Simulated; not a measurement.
CH6GaNOSi can be A, `O/[C]([GaH2])=N/[SiH3]`, or B, `C=N[SiH](O)[GaH2]`.

Program: an electronic-structure code. Geometries: PBE0-D4/def2-TZVP. ΔE: electronic, gas phase. CCSD(T)/CBS adds triple-zeta CCSD(T) − MP2 to the extrapolated MP2 energy (def2 sets, frozen cores). Functionals use def2-TZVPP. B3LYP here is the variant with VWN-RPA as its local correlation; programs differ in this. For Ga outer-core shells are correlated without core-valence functions, which leaves a few kJ/mol of doubt a bond. Scalar relativity is left out up to krypton. One conformer a species, not always the lowest.

Question: Which isomer does CCSD(T)/CBS put lower? Give the gap. (Estimate.)

Answer: The calculation gave: B, by 21.2 kcal/mol.

Question: Give E(B) − E(A) in kcal/mol with PBE-D4, r2SCAN-D4, CCSD/def2-TZVPP, CCSD(T)/def2-TZVPP, ωB97M-V, MP2/def2-TZVPP, B3LYP. (An estimate is asked.)

Answer: the program gave: PBE-D4 -17.4, r2SCAN-D4 -17.8, CCSD/def2-TZVPP -21.6, CCSD(T)/def2-TZVPP -20.1, ωB97M-V -19.6, MP2/def2-TZVPP -19.5, B3LYP -21.8. None reverses the order clearly.

Largest T1 diagnostic: 0.015.

From PBE to PBE0 (25 % exact exchange), in def2-TZVPP and without D4, E(B) − E(A) moves by −1.3 kcal/mol. The D4 term adds +0.8 kcal/mol with B3LYP and +0.3 kcal/mol with PBE0; it sums over pairs of atoms, weighted by their polarisabilities, and B3LYP, whose exchange is more repulsive, gets the larger term.

Wall times of runs on species here (11 atoms): PBE-D4/def2-TZVPP single point (2 runs), 2.8 to 4.7 s each on 2 to 4 threads; CCSD(T)/def2-TZVPP single point (2 runs), 12 s to 4.5 min each on 2 to 4 threads, plus one NVIDIA H100 GPU for one of the runs. They ran on AMD EPYC 7R13 or Arm Neoverse V2. The hosts and some GPUs were shared with other jobs. The program was a development build.
